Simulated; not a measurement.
Consider the hydrogenolysis of the Si–I bond: `C[SiH](I)C=N` + H₂ → `C[SiH2]C=N` + HI.

Computed with an electronic-structure code on PBE0-D4/def2-TZVP structures; ΔE is electronic, products minus reactants. CCSD(T)/CBS adds triple-zeta CCSD(T) − MP2 to the extrapolated MP2 energy (def2 sets, frozen cores). This one scheme is used for every species. DFT in def2-TZVPP. B3LYP here is the variant with VWN-RPA as its local correlation; programs differ in this. HSE06 is defined as in plane-wave codes. Elements past krypton have def2 core potentials. For I outer-core shells are correlated without core-valence functions, which leaves a few kJ/mol of doubt a bond. One conformer a species, not always the lowest.

(1) Is it downhill or uphill in electronic energy at CCSD(T)/CBS, and by how much? (Best estimate.)

(2) What do these levels give: B2PLYP, B3LYP, HSE06, CCSD/def2-TZVPP, MP2/def2-QZVPP, CCSD/CBS(def2)? (Estimate.)

Largest T1 diagnostic among the species: 0.012.

Results:

(1) The program gave: Uphill: ΔE = +83.4 kJ/mol.

(2) The calculation gave: B2PLYP 72.0, B3LYP 63.1, HSE06 73.4, CCSD/def2-TZVPP 68.0, MP2/def2-QZVPP 95.6, CCSD/CBS(def2) 78.7 kJ/mol.

Leaving LDA and LC-ωPBE aside and taking each functional with its dispersion term where it has one, the values, not all of them listed here, spread over 13.5 kJ/mol, from CAM-B3LYP-D4 to revPBE-D4. In def2-TZVPP, CCSD(T) changes the Hartree–Fock value by +13.5 kJ/mol (the triples alone add +4.7 kJ/mol) and MP2 changes it by +30.4 kJ/mol.

Wall times of runs on species here (2 to 11 atoms): revPBE-D4/def2-TZVPP single point (4 runs), 0.1 to 2.8 s each; PBE0-D4/def2-TZVPP single point (4 runs), 0.05 to 3.8 s each; PBE0-D4/def2-TZVP relaxation (4 runs), 0.15 to 34 s each; CCSD(T)/def2-TZVPP single point (4 runs), 0.1 s to 7.7 min each. They ran on 2 to 4 threads of Arm Neoverse V1 or Intel Xeon at 2.8 GHz (where recorded). Some hosts were shared, and the program was a development build.
